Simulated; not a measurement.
Values are calculated unless marked as measured or tabulated.
All-electron atom: Cs IX in [Kr] 4d10 5s1. Level of theory: Dirac Kohn-Sham, Wu-Cohen GGA, spin-unpolarised, spherical densities, point nucleus (a radial shooting solver on a logarithmic mesh with Libxc functionals).

Unscreened Slater integrals over Kohn-Sham orbitals (hartree). Large and small components are both included.

integral,value
"F0(5s1/2,5s1/2)",0.59409
"F0(5s1/2,4d5/2)",0.71262
"G2(5s1/2,4d5/2)",0.092364
"F0(5s1/2,4d3/2)",0.71406
"G2(5s1/2,4d3/2)",0.089903
"F0(5s1/2,4p3/2)",0.72481
"G1(5s1/2,4p3/2)",0.063354
"F0(4d5/2,4d5/2)",1.0963
"F2(4d5/2,4d5/2)",0.55973
"F4(4d5/2,4d5/2)",0.37416
"F0(4d5/2,4d3/2)",1.1024
"F2(4d5/2,4d3/2)",0.56254
"G2(4d5/2,4d3/2)",0.56185
"G4(4d5/2,4d3/2)",0.37560
"F0(4d5/2,4p3/2)",1.1483
"F2(4d5/2,4p3/2)",0.58981
"G1(4d5/2,4p3/2)",0.75043
"G3(4d5/2,4p3/2)",0.46861
"F0(4d3/2,4d3/2)",1.1087
"F2(4d3/2,4d3/2)",0.56555
"F0(4d3/2,4p3/2)",1.1554
"F2(4d3/2,4p3/2)",0.59398
"G1(4d3/2,4p3/2)",0.75522
"G3(4d3/2,4p3/2)",0.47199
"F0(4p3/2,4p3/2)",1.2095
"F2(4p3/2,4p3/2)",0.63560

Cost: the calculation behind this needed 0.13 s on one thread (processor not recorded).
